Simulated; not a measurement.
Reaction (ligand exchange at a B–S bond): `C=C(N)SBO` + `CC(=N)S` → `CC(=N)SBO` + `C=C(N)S`

Computed with an electronic-structure code on PBE0-D4/def2-TZVP structures; ΔE is electronic, products minus reactants. CCSD(T)/CBS is the MP2 limit (def2-TZVPP, def2-QZVPP) plus CCSD(T) − MP2 in def2-TZVPP, frozen cores. DFT in def2-TZVPP. B3LYP here is the variant with VWN-RPA as its local correlation; programs differ in this. Each species was taken in one conformer, which may not be the lowest.

`C=C(N)SBO`:

```xyz
12

C    -1.152   -0.168   -1.647
C    -0.623    0.154   -0.468
N     0.282    1.208   -0.269
S    -0.986   -0.799    0.980
B     0.658   -1.085    1.722
O     1.804   -0.544    1.282
H    -0.986    0.453   -2.520
H    -1.751   -1.059   -1.760
H     0.400    1.785   -1.091
H     0.055    1.774    0.539
H     0.656   -1.813    2.670
H     1.642    0.094    0.562
```

`CC(=N)S`:

Z-matrix (Å, degrees):
```
C
C 1 1.494
H 1 1.093 2 110.6
H 1 1.093 2 110.6 3 -119.3
H 1 1.089 2 108.9 3 120.4
N 2 1.262 1 121.1 3 -120.4
S 2 1.781 1 116.7 3 59.5
H 6 1.019 2 112.9 1 -180.0
H 7 1.342 2 97.8 1 0.1
```

`CC(=N)SBO`:

```xyz
12

C     0.166   -1.189   -1.044
C    -0.023    0.284   -1.166
N    -0.076    0.837   -2.298
S    -0.181    1.284    0.318
B    -0.044    0.197    1.762
O    -0.132    0.721    3.004
H     1.076   -1.422   -0.487
H     0.233   -1.606   -2.048
H    -0.668   -1.648   -0.510
H    -0.207    1.846   -2.236
H     0.124   -0.977    1.665
H    -0.267    1.672    3.040
```

`C=C(N)S`:

Cartesian coordinates in Å:
```
C 0.342 -0.215 1.123
C 0.008 -0.095 -0.163
N -1.282 0.024 -0.648
S 1.162 -0.189 -1.502
H -0.407 -0.092 1.897
H 1.348 -0.464 1.427
H -1.400 0.691 -1.396
H -1.991 0.099 0.064
H 2.221 0.241 -0.802
```

```tsv
level	ΔE (kJ/mol)
r2SCAN-D4	25.9
PBE0-D4	27.1
ωB97M-V	26.8
PBE0	25.5
B3LYP	23.6
MP2/def2-TZVPP	28.7
SCS-MP2/def2-QZVPP	26.0
MP2/CBS(def2)	27.4
```

Q: What does CCSD(T)/CBS give? (Best estimate.)

A: The calculation gave: +27.3 kJ/mol. The listed levels differ from it by -1.4, -0.2, -0.5, -1.8, -3.7, 1.4, -1.3, 0.1 kJ/mol.

Largest T1 diagnostic among the species: 0.014.

The D4 term adds +3.1 kJ/mol with B3LYP and +1.6 kJ/mol with PBE0; it sums over pairs of atoms, weighted by their polarisabilities, and B3LYP, whose exchange is more repulsive, gets the larger term. In def2-TZVPP, CCSD(T) changes the Hartree–Fock value by +9.7 kJ/mol (the triples alone add +1.7 kJ/mol) and MP2 changes it by +9.8 kJ/mol.

CCSD(T)/CBS has its own doubt, a few kJ/mol and more with outer-core shells, so smaller differences from it don't rank the levels.

Wall-clock times of runs on species here (9 to 12 atoms): PBE0-D4/def2-TZVPP single point (4 runs), 1.2 to 3.9 s each on 2 to 4 threads; r2SCAN-D4/def2-TZVPP single point (4 runs), 1.9 to 6 s each on 2 to 4 threads; wB97M-V/def2-TZVPP single point (4 runs), 4.2 to 15 s each on 2 to 4 threads; MP2/def2-QZVPP single point (4 runs), 8 to 35 s each on 2 to 4 threads; PBE0-D4/def2-TZVP vibrational analysis (2 runs), 47 s to 2 min each on 2 threads; CCSD(T)/def2-TZVPP single point (4 runs), 23 s to 5.2 min each on 2 to 4 threads. They ran on AMD EPYC 9R45 or Arm Neoverse V1. The hosts were shared, and the program was a development build.
